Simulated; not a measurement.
Species: Bi+. Configuration: [Hg] 6p2.

All-electron calculation, Dirac Kohn-Sham, LDA (Slater exchange, VWN5 correlation), spin-unpolarised, spherical densities, finite nucleus; open shells fill j = l - 1/2 first; Fermi nuclear charge, rms radius 5.5211 fm. Program: a radial shooting solver on a logarithmic mesh with Libxc functionals.

Energy parts (hartree):
part                       energy
total                 -21563.2076
kinetic                25178.8252
electron-nucleus      -54630.7342
Hartree                 8275.4625
exchange-correlation    -386.7611

Orbitals (lengths in bohr, moments of r in powers of bohr; <r^-3> diverges for s and p1/2):
\begin{tabular}{lrrrrr}
orbital & occ. & eigenvalue (hartree) & <r^-3> & <r^2> & <r> \\ \hline
1s1/2 & 2 & -3321.703 & - & 0.0003469 & 0.01581 \\
2s1/2 & 2 & -596.6105 & - & 0.005196 & 0.06583 \\
2p1/2 & 2 & -573.6917 & - & 0.003646 & 0.05390 \\
2p3/2 & 4 & -488.5453 & 24400 & 0.004825 & 0.06294 \\
3s1/2 & 2 & -144.1824 & - & 0.03366 & 0.1712 \\
3p1/2 & 2 & -133.7312 & - & 0.03052 & 0.1616 \\
3p3/2 & 4 & -114.6714 & 5788 & 0.03684 & 0.1781 \\
3d3/2 & 4 & -97.36827 & 1018 & 0.02803 & 0.1545 \\
3d5/2 & 6 & -93.32342 & 826.6 & 0.02974 & 0.1595 \\
4s1/2 & 2 & -33.26005 & - & 0.1608 & 0.3772 \\
4p1/2 & 2 & -28.70373 & - & 0.1627 & 0.3779 \\
4p3/2 & 4 & -23.99714 & 1435 & 0.1937 & 0.4128 \\
4d3/2 & 4 & -16.54147 & 230.0 & 0.2002 & 0.4163 \\
4d5/2 & 6 & -15.66271 & 182.2 & 0.2108 & 0.4274 \\
4f5/2 & 6 & -5.97553 & 40.67 & 0.2292 & 0.4381 \\
4f7/2 & 8 & -5.77359 & 38.49 & 0.2356 & 0.4443 \\
5s1/2 & 2 & -6.04501 & - & 0.7742 & 0.8311 \\
5p1/2 & 2 & -4.45688 & - & 0.8817 & 0.8843 \\
5p3/2 & 4 & -3.54208 & 274.8 & 1.072 & 0.9749 \\
5d3/2 & 4 & -1.32501 & 29.85 & 1.697 & 1.211 \\
5d5/2 & 6 & -1.21405 & 22.97 & 1.825 & 1.255 \\
5f5/2 & 0 & -0.03411 & 0.001759 & 254.7 & 14.86 \\
5f7/2 & 0 & -0.03411 & 0.001723 & 254.8 & 14.87 \\
6s1/2 & 2 & -0.79527 & - & 5.138 & 2.135 \\
6p1/2 & 2 & -0.47208 & - & 7.609 & 2.586 \\
6p3/2 & 0 & -0.38822 & 24.30 & 9.639 & 2.912 \\
6d3/2 & 0 & -0.11230 & 0.9719 & 32.53 & 5.292 \\
6d5/2 & 0 & -0.10866 & 0.7741 & 34.43 & 5.448 \\
7s1/2 & 0 & -0.16801 & - & 34.30 & 5.527 \\
7p1/2 & 0 & -0.10573 & - & 57.24 & 7.112 \\
7p3/2 & 0 & -0.09353 & 3.652 & 70.12 & 7.873 \\
\end{tabular}

The highest occupied level is 6p1/2 at -12.846 eV. Summed over all electrons, <r^2> = 58.18 bohr^2, which gives a Langevin (diamagnetic) susceptibility term of -46.1 x 10^-6 cm^3/mol. For comparison, the ionisation energy in NIST's Atomic Spectra Database is 16.703 eV (measured). In exact Kohn-Sham theory the highest level is minus the ionisation energy, but local and semilocal functionals leave it too shallow, through self-interaction and a potential that decays too fast; potentials with the right tail come closer. The electron density at the nucleus is 2.957e+06 e/bohr^3.

Beside tabulated values, note that spin-unpolarised runs miss the spin-polarisation part of the exchange energy of open shells.

Run time: the run behind this needed 0.23 s of wall time on one thread (processor not recorded).
